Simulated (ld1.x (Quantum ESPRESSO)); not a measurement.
## protactinium: one change to a TM potential, before and after

```
Element                 : protactinium (Pa)
Generator               : ld1.x (Quantum ESPRESSO) 7.5
Type                    : norm-conserving Troullier–Martins (Kleinman–Bylander form)
Functional              : PBEsol
Relativity              : scalar-relativistic
Frozen core             : [Xe] 4f14 5d10
Valence charge          : 13
Reference configuration : 5f2 6s2 6p6 6d1 7s1.5 7p0 (charge +0.5)
Partial waves           : 6s (bound): rc 1.40 bohr; 6p (bound): rc 1.85 bohr; 6d (bound): rc 4.10 bohr; 5f (bound): rc 1.85 bohr
Local potential         : all-electron potential smoothed inside 2.05 bohr (lloc = -1)
Core correction         : none
```

Occupied shells without a wave of their own: 7s. They enter only through the test configuration that unscreens the potential.

Change: functional LDA (PZ).

Cutoffs: the cutoffs (Ry, on a coarse ladder) from which the occupation-weighted sum of valence levels, in a spherical-Bessel basis at the reference potential, stays within 10 and 1 mRy of its value at 400 Ry; they do not see the model core or the augmentation charge, which bear on the density cutoff. Errors are all-electron minus pseudo energies relative to the spin-unpolarised reference configuration.

**Question.** Predict the effect on cutoff, ghosts and configuration errors.

**Answer.** The potential gets neither clearly harder nor softer (80 Ry and 100 Ry → 80 Ry and 100 Ry); the number of tests that count goes from 6 to 9; of the 6 tests that both files solve, the error grows in 1 and shrinks in 0 by more than 15 % and 0.3 meV (median size 75.5 → 70.2 meV); neither file shows a bound ghost at the reference potential, the only one tested.

```csv
quantity,base,changed
"cutoff, loose",80 Ry,80 Ry
"cutoff, tight",100 Ry,100 Ry
bound ghosts,none,none
"largest miss of a reference level, eV",0.12,0.11
"tests counted (converged, no solver errors)",6 of 7,9 of 9
"error for 5f2 6s2 6p6 6d1 7s2 7p0, meV [ΔE -2.69 → -2.77 eV]",+53,+49
"error for 5f2 6s2 6p6 6d1 7s1 7p0, meV [ΔE 3.94 → 4.04 eV]",-68,-63
"error for 5f2 6s2 6p6 6d1 7s0 7p0, meV [ΔE 15.75 → 16.15 eV]",-267,-245
"error for 5f2 6s2 6p5 6d1 7s2 7p0, meV [ΔE 24.01 → 24.07 eV]",+83,+78
"error for 5f1 6s2 6p6 6d2 7s2 7p0, meV [ΔE -1.67 → -1.73 eV]",+159,+141
"error for 5f3 6s2 6p6 6d0 7s2 7p0, meV [ΔE -1.90 → -1.97 eV]",-2.0,-5.5
s: phases at 4.46 bohr within 0.05 rad from the reference energy up to (Ry; the scan ends near 5),-0.7,-0.7
p: phases at 4.46 bohr within 0.05 rad from the reference energy up to (Ry; the scan ends near 5),-0.2,-0.2
d: phases at 4.46 bohr within 0.05 rad from the reference energy up to (Ry; the scan ends near 5),0.7,0.7
f: phases at 4.46 bohr within 0.05 rad from the reference energy up to (Ry; the scan ends near 5),2.3,2.3
```

Base: Tests not counted: 5f2 6s2 6p6 6d1 7s0 7p2 (solver errors, printed error -1050 eV). ld1.x printed “convergence not achieved” for 5 of the counted tests; their residual had stalled under 1e-8, short of the target of 1e-14. The 7s level has no wave, so the channel is fitted at the deeper level alone: the likely source of the large errors. Changed file: The 7s level has no wave, so the channel is fitted at the deeper level alone: the likely source of the large errors.

Of two timed runs behind this, the shorter took 4.2 s of wall time and the longer 6.6 s, on one thread (processor not recorded).
